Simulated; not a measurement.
Reaction (hydrogenolysis of the Si–O bond): `C[SiH](O)[SiH2]O` + H₂ → `C[SiH](O)[SiH3]` + H₂O

Isolated molecules relaxed with PBE0-D4/def2-TZVP; ΔE leaves out vibrations. CCSD(T)/CBS adds triple-zeta CCSD(T) − MP2 to the extrapolated MP2 energy (def2 sets, frozen cores). This one scheme is used for every species. One conformer a species, not always the lowest.

| species | HF/def2-TZVPP energy (Eh) |
| --- | --- |
| `C[SiH](O)[SiH2]O` | -770.32819 |
| H₂ | -1.13290 |
| `C[SiH](O)[SiH3]` | -695.37884 |
| H₂O | -76.06237 |

Problem. Work out ΔE.

Solution. ΔE = (-695.37884) + (-76.06237) − (-770.32819) − (-1.13290) = 0.01988 Eh = +52.2 kJ/mol. CCSD(T)/CBS gives +57.6 kJ/mol.

Largest T1 diagnostic among the species: 0.012.

In def2-TZVPP, CCSD(T) changes the Hartree–Fock value by +4.4 kJ/mol (the triples alone add +2.3 kJ/mol) and MP2 changes it by +11.2 kJ/mol. The D4 term adds +5.6 kJ/mol with B3LYP and +3.0 kJ/mol with PBE0; it sums over pairs of atoms, weighted by their polarisabilities, and B3LYP, whose exchange is more repulsive, gets the larger term.

B3LYP here is the variant with VWN-RPA as its local correlation; programs differ in this.

Wall times of runs on species here (2 to 13 atoms): PBE0-D4/def2-TZVP vibrational analysis (3 runs), 0.15 s to 2.4 min each; CCSD(T)/def2-TZVPP single point (4 runs), 0.1 s to 4.4 min each. They ran on 2 to 4 threads of Arm Neoverse V2 (where recorded). Some hosts were shared with other jobs. The program was a development build.
